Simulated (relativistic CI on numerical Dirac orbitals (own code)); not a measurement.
**Magnetism of Cf3+, 5f9, in a crystal field**

Calculated by Dirac-Coulomb-Breit CI, separate exchange-only KLI orbitals for each configuration, a model potential for QED, one configuration in a parametric crystal field, unscaled Slater integrals (own radial code).

Field parameters in Wybourne normalisation; cubic f-shell fields have B⁴₄ = √(5/14) B⁴₀ and B⁶₄ = −√(7/2) B⁶₀. The field is a parameter set, without covalency.

S is read from ⟨S²⟩ = S(S + 1).

Powder χT (cm³ K mol⁻¹) by Van Vleck's formula, with temperature-independent terms:

```csv
Field,2 K,5 K,10 K,20 K,50 K,100 K,200 K,300 K
"C2v, B20 = -80, B22 = 240, B40 = -1740, B42 = -350, B44 = 1690, B60 = 1250, B62 = -520, B64 = 340, B66 = -230 cm⁻¹",10.8,10.8,10.9,11.1,11.6,12.3,12.9,13.1
"Oh, B40 = -3290, B60 = -1450 cm⁻¹",9.05,9.16,9.34,9.71,10.7,11.8,12.5,12.8
```

(1) For Oh, B40 = -3290, B60 = -1450 cm⁻¹: what effective moment follows at 300 K?

Answers

(1) μ_eff = √(8χT) = 10.11 μB. The LS value g√(J(J + 1)) of the free ion's 6H°_15/2 level is 10.65 μB. The level holds only 76 % of that term, so intermediate coupling accounts for much of any difference.
